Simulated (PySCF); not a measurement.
Al2(mu-F)2(Br)4 (Al₂Br₄F₂), SMILES [Br][Al]([Br])[F].[Br][Al]([Br])[F] (of the two monomers; the molecule is their bridged dimer), neutral, multiplicity 1. Atoms are numbered in the order given.

```xyz
8

Al     0.0000     0.0000     1.4113
Al     0.0000     0.0000    -1.4113
F     -1.1719     0.0000     0.0000
Br     0.0000     1.9855     2.4370
Br     0.0000    -1.9855     2.4370
F      1.1719     0.0000     0.0000
Br     0.0000     1.9855    -2.4370
Br     0.0000    -1.9855    -2.4370
```
Charge 0, spin multiplicity 1.

The structure is a stationary point at B3LYP-D3(BJ)/def2-SVP. The isomer is the one that the SMILES or the coordinates give; other isomers of the formula were not compared.

All values below come from PBE/def2-SVP (PySCF).

Atomic charges (e):

```json
[
 {"atom": "Al1", "Mulliken": "0.75", "Löwdin": "0.13", "IAO": "(withheld)", "meta-Löwdin": "0.87"},
 {"atom": "Al2", "Mulliken": "0.75", "Löwdin": "0.13", "IAO": "(withheld)", "meta-Löwdin": "0.87"},
 {"atom": "F3", "Mulliken": "-0.33", "Löwdin": "-0.10", "IAO": "(withheld)", "meta-Löwdin": "-0.41"},
 {"atom": "Br4", "Mulliken": "-0.21", "Löwdin": "-0.02", "IAO": "(withheld)", "meta-Löwdin": "-0.23"},
 {"atom": "Br5", "Mulliken": "-0.21", "Löwdin": "-0.02", "IAO": "(withheld)", "meta-Löwdin": "-0.23"},
 {"atom": "F6", "Mulliken": "-0.33", "Löwdin": "-0.10", "IAO": "(withheld)", "meta-Löwdin": "-0.41"},
 {"atom": "Br7", "Mulliken": "-0.21", "Löwdin": "-0.02", "IAO": "(withheld)", "meta-Löwdin": "-0.23"},
 {"atom": "Br8", "Mulliken": "-0.21", "Löwdin": "-0.02", "IAO": "(withheld)", "meta-Löwdin": "-0.23"}
]
```

Q: Complete the blanks. (The exact figures need the calculation; the answer reports its results.)

A: 
- Al1, IAO: 0.95
- Al2, IAO: 0.95
- F3, IAO: -0.47
- Br4, IAO: -0.24
- Br5, IAO: -0.24
- F6, IAO: -0.47
- Br7, IAO: -0.24
- Br8, IAO: -0.24
